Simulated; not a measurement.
Two isomers of C2H7BZn: A = `BC[CH2][ZnH]`, B = `B[CH](C)[ZnH]`.

Program: an electronic-structure code. Geometries: PBE0-D4/def2-TZVP. ΔE: electronic, gas phase. CBS: MP2 limit from def2 TZ/QZ plus the TZ coupled-cluster correction, frozen cores. DFT in def2-TZVPP. B3LYP here is the variant with VWN-RPA as its local correlation; programs differ in this. Scalar relativity is left out up to krypton. One conformer a species, not always the lowest.

Problem. Which isomer does CCSD(T)/CBS put lower? Give the gap. (Best estimate.)

Solution. Computed: B, by 60.0 kJ/mol.

Problem. Give E(B) − E(A) in kJ/mol with r2SCAN-D4, B3LYP-D4, B2PLYP, ωB97M-V, PBE-D4, MP2/def2-TZVPP, PBE0-D4. (Best estimate.)

Solution. The program gave: r2SCAN-D4 -62.6, B3LYP-D4 -57.1, B2PLYP -57.9, ωB97M-V -57.3, PBE-D4 -63.8, MP2/def2-TZVPP -62.4, PBE0-D4 -61.7. None reverses the order clearly.

Largest T1 diagnostic: 0.014.

In def2-TZVPP, CCSD(T) changes the Hartree–Fock value by −16.5 kJ/mol (the triples alone add −3.9 kJ/mol) and MP2 by −17.4 kJ/mol.

Wall times of runs on species here (11 atoms): PBE-D4/def2-TZVPP single point (2 runs), 2.2 to 2.8 s each; PBE0-D4/def2-TZVP relaxation (2 runs), 29 to 39 s each. They ran on 4 threads of AMD EPYC 7B13 or Arm Neoverse V2. The hosts were shared, so the times are rough. The program was a development build.
